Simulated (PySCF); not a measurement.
B(F)2(Cl)(OH2) (BClF2H2O), SMILES FB(F)Cl.O (of its parts, which are bonded in the computed structure), neutral, multiplicity 1.

Geometry: B3LYP-D3(BJ)/def2-SVP.

The numbers are results of CAM-B3LYP/def2-TZVP in PySCF, not measurements.

Computed frontier levels, gap, dipole moment and polarisability:
| Item | Result |
|---|---|
| highest occupied level | -10.15 eV |
| lowest empty level | 0.37 eV |
| orbital gap | 10.52 eV |
| dipole moment | 4.79 D |
| quadrupole, principal values (traceless, Buckingham form, about the centre of nuclear charge) | -8.22, -3.64, 11.86 D·Å |
| mean static polarisability | 32.9 bohr³ (4.88 Å³) |
| polarisability, principal values | 29.6, 30.4, 38.7 bohr³ |
